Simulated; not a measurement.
Calculated with an electronic-structure code (gas phase, PBE0-D4/def2-TZVP geometries, no zero-point term in ΔE). CCSD(T)/CBS is the MP2 limit (def2-TZVPP, def2-QZVPP) plus CCSD(T) − MP2 in def2-TZVPP, frozen cores. This one scheme is used for every species. DFT in def2-TZVPP. B3LYP here is the variant with VWN-RPA as its local correlation; programs differ in this. Scalar relativity is left out up to krypton. One conformer a species, not always the lowest.

Consider the substitution at a C–Zn bond: `[CH3][Zn][CH2]O` + `OBO` → `OBOCO` + `[CH3][ZnH]`.

| level | ΔE (kcal/mol) |
| --- | --- |
| ωB97X-V | 0.5 |
| B3LYP | 2.1 |
| CCSD/def2-TZVPP | 1.1 |
| MP2/CBS(def2) | 5.1 |

Task: What does CCSD(T)/CBS give? (An estimate is asked.)

Result: The calculation gave: +3.3 kcal/mol. The listed levels differ from it by -2.8, -1.2, -2.2, 1.8 kcal/mol.

Largest T1 diagnostic among the species: 0.014.

In def2-TZVPP, CCSD(T) changes the Hartree–Fock value by +5.2 kcal/mol (the triples alone add +0.4 kcal/mol) and MP2 changes it by +7.0 kcal/mol. From PBE to PBE0 (25 % exact exchange), in def2-TZVPP and without D4, ΔE moves by −1.4 kcal/mol.

CCSD(T)/CBS has its own doubt, a few kJ/mol, so smaller differences from it don't rank the levels.

Wall times of runs on species here (6 to 10 atoms): PBE0-D4/def2-TZVPP single point (4 runs), 1 to 4.9 s each on 2 to 4 threads; CCSD(T)/def2-QZVPP single point, 23 s on one NVIDIA H100 GPU, with 2 threads. They ran on various AMD EPYC, Arm Neoverse and Intel Xeon processors. The hosts and some GPUs were shared, so the times are rough. The program was a development build.
